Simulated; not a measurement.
Reactions of C₂H₉BOSi (`COB(C)[SiH3]`).

Gas-phase electronic energies from the program, PBE0-D4/def2-TZVP geometries. CCSD(T)/CBS is the MP2 limit (def2-TZVPP, def2-QZVPP) plus CCSD(T) − MP2 in def2-TZVPP, frozen cores. This one scheme is used for every species, atoms too. For atomizations the MP2-based limit and the directly extrapolated one differ by several kJ/mol either way, and by 10 to 25 for some Ge, Se and Sn compounds, so smaller differences from it don't rank the levels. DFT in def2-TZVPP. Open shells (•) are unrestricted, without spin–orbit coupling. Spin–orbit coupling would lower the free atoms: a little for B, C, O, Si. Elements past krypton have def2 core potentials. Bonds to I are less sure, by a few kJ/mol each and by 10 to 20 or more in all where they break to atoms, as the def2 sets lack core-valence functions. Each species was taken in one conformer, which may not be the lowest.

| reaction | CCSD(T)/CBS(def2) (kcal/mol) |
| --- | --- |
| `COB(C)[SiH3]` + `C=C=C(O)Cl` → `C=C=C(Cl)O[SiH3]` + `CBOC` | -26.4 |
| `COB(C)[SiH3]` + HCl → `CB([SiH3])Cl` + CH₃OH | 10.6 |
| `COB(C)[SiH3]` + NH₃ → `COB(N)[SiH3]` + CH₄ | -26.6 |
| `COB(C)[SiH3]` + CH₄ → `CB(C)[SiH3]` + CH₃OH | 34.8 |
| `COB(C)[SiH3]` → B• + 2 C• + 9 H• + O• + Si• | ? |
| `COB(C)[SiH3]` → `CB[SiH3]` + `C=O` | ? |
| `COB(C)[SiH3]` + silanol → `COB(C)O[SiH3]` + SiH₄ | -38.0 |
| `COB(C)[SiH3]` → `[CH2]` (triplet) + `CB(O)[SiH3]` | 91.4 |
| `COB(C)[SiH3]` + `C[SiH](N)N` → `CN[SiH](C)N` + `CB(O)[SiH3]` | ? |
| `COB(C)[SiH3]` + HI → `COB([SiH3])I` + CH₄ | -18.7 |

(1) Fill in the missing values. (Estimate.)

Largest T1 diagnostic: 0.015, for `C=O`.

## Answers

(1) The calculation gave: `COB(C)[SiH3]` → B• + 2 C• + 9 H• + O• + Si•: +1228.6 kcal/mol; `COB(C)[SiH3]` → `CB[SiH3]` + `C=O`: +60.6 kcal/mol; `COB(C)[SiH3]` + `C[SiH](N)N` → `CN[SiH](C)N` + `CB(O)[SiH3]`: -3.0 kcal/mol.

Wall times of runs on species here (2 to 15 atoms): PBE0-D4/def2-TZVPP single point (22 runs), 0.2 to 17 s each on 2 to 4 threads, plus one NVIDIA H100 GPU for one of the runs; PBE0-D4/def2-TZVP vibrational analysis (18 runs), 1.5 s to 7.9 min each on 2 to 4 threads. They ran on various AMD EPYC, Arm Neoverse and Intel Xeon processors (where recorded). Some hosts and some GPUs were shared, so the times are rough. The program was a development build.
